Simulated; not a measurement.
Molecular dynamics of F₃H₄NSi

Input file:

```yaml
crystal:
  periodic: [false, false, false]
  atoms:
    - { symbol: Si, position_ang: [-0.648258, -0.387048, -0.108764] }
    - { symbol: H, position_ang: [0.694197, -1.34471, 0.542086] }
    - { symbol: F, position_ang: [-0.581632, -1.368195, -1.388836] }
    - { symbol: F, position_ang: [-1.41884, -0.74451, 1.26425] }
    - { symbol: F, position_ang: [-1.741457, 0.669902, -0.700334] }
    - { symbol: H, position_ang: [1.145244, -0.36547, 0.427868] }
    - { symbol: "N", position_ang: [0.77142, 0.796024, 0.045245] }
    - { symbol: H, position_ang: [0.661273, 1.536187, 0.744935] }
    - { symbol: H, position_ang: [1.118155, 1.207821, -0.826449] }
magnetization:
  spin_polarized: true
basis:
  gaussian: { orbitals: def2-SVP }
hamiltonian:
  xc: b3lyp
  dispersion: d4
md:
  timestep: 0.5
  n_steps: 200
  ensemble: nve
  temperature: 300.0
  initial_velocities: maxwell_boltzmann
  seed: 8793
```

Launched with:

```bash
$ dft run input.yaml --threads 2 --pin off --max-ram 3072MiB --backend cpu --events-out ev --progress --plain --runs-dir out
```

It starts at the highest image of a converged band. Of that band: Neighbouring images differ by up to 1.8 eV, so the band resolves the path poorly. A vibrational analysis at the climbing image gives one clearly imaginary mode, 1470i cm⁻¹: a first-order saddle point.

Output, in part (step lines, the closing report, with atoms numbered from 0):

```
md step     0: t =     0.00 fs  T =   300.0 K  F+E_penalty+E_count = -17577.32438951 eV  E_kin = 0.271446 eV  conserved = -17577.05294352 eV  (27 SCF iters)
[... lines left out ...]
Total energy: -17578.62349613 eV, -646.0024982639 hartree
Atom 0 at    -0.644261    -0.107990    -0.206737 Å, force    -4.627218    -1.365903    -0.999436 eV/Å
Atom 1 at     2.790911    -7.923608     3.374789 Å, force    -0.613283     0.843742    -0.400026 eV/Å
Atom 2 at    -0.540722    -1.227407    -1.447297 Å, force     0.759533     0.941336     2.233420 eV/Å
Atom 3 at    -1.184422    -0.661917     1.277624 Å, force     1.151219     0.001428    -1.889795 eV/Å
Atom 4 at    -2.044048     0.613790    -0.731347 Å, force     1.130184    -0.262261     0.642520 eV/Å
Atom 5 at     3.192458    -8.476641     3.636932 Å, force     0.613173    -0.843684     0.399987 eV/Å
Atom 6 at     0.502204     1.050496    -0.100912 Å, force     2.257092     1.120572     0.070593 eV/Å
Atom 7 at     0.264406     1.953009     0.302423 Å, force    -0.292744    -0.084329     0.030056 eV/Å
Atom 8 at     1.514541     1.017210    -0.230678 Å, force    -0.377956    -0.350901    -0.087320 eV/Å
Dipole moment:     0.778875     0.385530     0.174979 e Å
```

The steps, from the saved trajectory:

```tsv
time (fs)	T (K)	potential energy less start (eV)	conserved less start (meV/atom)
0	300	0.000	0.00
3	222	0.071	0.04
6	136	0.149	0.07
9	181	0.108	0.05
12	338	-0.034	0.07
15	631	-0.299	0.00
18	1019	-0.651	-0.04
21	1334	-0.935	0.04
24	1548	-1.129	0.03
27	1669	-1.239	-0.02
30	1776	-1.336	-0.01
33	1962	-1.504	0.03
36	2179	-1.700	0.05
39	2314	-1.823	-0.02
42	2279	-1.791	-0.07
45	2117	-1.644	-0.01
48	1951	-1.494	0.07
51	1835	-1.388	0.07
54	1762	-1.323	-0.02
57	1666	-1.237	-0.06
60	1509	-1.094	0.01
63	1358	-0.956	0.10
66	1353	-0.952	0.09
69	1540	-1.122	-0.04
72	1747	-1.310	-0.07
75	1840	-1.394	0.01
78	1840	-1.393	0.08
81	1841	-1.394	0.06
84	1937	-1.482	-0.04
87	2081	-1.612	-0.05
90	2183	-1.703	0.03
93	2178	-1.699	0.04
96	2015	-1.552	0.01
99	1810	-1.367	-0.04
```

All steps were run. The conserved energy stayed within 0.11 meV per atom of its start (net change 0.041 meV per atom), so the integration is sound. The kinetic energy rose, since the run started high on the potential surface and went downhill. It ends in pieces (F3H2NSi + H2), so much of that is their flight and rotation, not heat. A run of 0.1 ps of so small a system gives no equilibrium averages. The orbitals were unrestricted but ended closed-shell.

Between its relaxed ends the band would form Si1–N7, H2–H6 and break Si1–H2, H6–N7. These pairs go: Si1–N7 1.85 → 1.63 Å, H2–H6 1.08 → 0.73 Å, Si1–H2 1.77 → 9.26 Å, H6–N7 1.28 → 10.58 Å. In the last frame they stand as after the step (other bonds may differ from the relaxed reactants and products). It ends as F3H2NSi + H2. Pairs count as bonded within 1.25 times the sum of covalent radii (0.12 Å more for H–H).

Last frame:

```xyz
9
Properties=species:S:1:pos:R:3
Si -0.644 -0.108 -0.207
H 2.791 -7.924 3.375
F -0.541 -1.227 -1.447
F -1.184 -0.662 1.278
F -2.044 0.614 -0.731
H 3.192 -8.477 3.637
N 0.502 1.050 -0.101
H 0.264 1.953 0.302
H 1.514 1.017 -0.231
```

Run time: 7.2 min on 2 threads of Intel(R) Xeon(R) Platinum 8375C CPU @ 2.90GHz (Ice Lake) (shared host), peak memory 0.29 GiB.
